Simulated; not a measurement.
Sg I, 106 electrons, occupied as [Rn] 5f14 6d4 7s2. All-electron calculation, scalar-relativistic Kohn-Sham, BLYP, spin-polarised, spherical densities, finite nucleus; open shells are filled with parallel spins first (spin-orbit coupling, left out, can overturn this in heavy ions); Fermi nuclear charge, rms radius 5.97 fm (estimated from 0.836 A^(1/3) + 0.57 fm). Program: a radial shooting solver on a logarithmic mesh with Libxc functionals.

Local quantities along the radius. ELF = 1/(1 + alpha^2) is the electron localisation function; alpha = (tau - tau_W)/tau_unif compares the Pauli kinetic energy density with that of the uniform gas (summed over spins). tau is taken from the large components.

```
   r/bohr * ELF (the largest magnitude, 0.999, reaches the edge; | marks zero)
 0.001438 |                                                      *
 0.001675 |                                                      *
 0.001965 |                                                      *
 0.002306 |                                                      *
 0.002706 |                                                      *
 0.003176 |                                                      *
 0.003727 |                                                      *
 0.004339 |                                                     *
 0.005091 |                                                     *
 0.005975 |                                                    *
 0.007011 |                                                 *
 0.008228 |                                            *
 0.009579 |                                    *
  0.01124 |                          *
  0.01319 |                   *
  0.01548 |                 *
  0.01817 |                    *
  0.02115 |                           *
  0.02482 |                                  *
  0.02912 |                                       *
  0.03418 |                                        *
  0.04011 |                                     *
  0.04669 |                             *
  0.05479 |                    *
   0.0643 |                   *
  0.07546 |                         *
  0.08855 |                                  *
   0.1039 |                                     *
    0.121 |                                 *
    0.142 |                      *
   0.1666 |                 *
   0.1955 |                         *
   0.2294 |                                    *
   0.2671 |                                      *
   0.3134 |                               *
   0.3678 |                  *
   0.4316 |                *
   0.5065 |                            *
   0.5897 |                                  *
    0.692 |                                *
    0.812 |                           *
   0.9529 |                        *
    1.118 |                         *
    1.302 |                           *
    1.528 |                         *
    1.793 |                      *
    2.104 |                   *
    2.469 |                    *
    2.897 |                       *
    3.373 |                        *
    3.958 |                    *
    4.645 |             *
    5.451 |     *
    6.397 | *
    7.447 *
    8.739 *
    10.26 *
```

On this mesh the ELF has minima near r = 0.015, 0.064, 0.17, 0.43, 2.1 bohr, which separate the shells, and maxima near 0.034 (0.75), 0.10 (0.70), 0.27 (0.70), 0.59 (0.64), 1.3 (0.50), 3.4 (0.45).

Timing: the run behind this took 0.37 s of wall time on one thread of Arm Neoverse V2. The host was shared, so the time is rough.
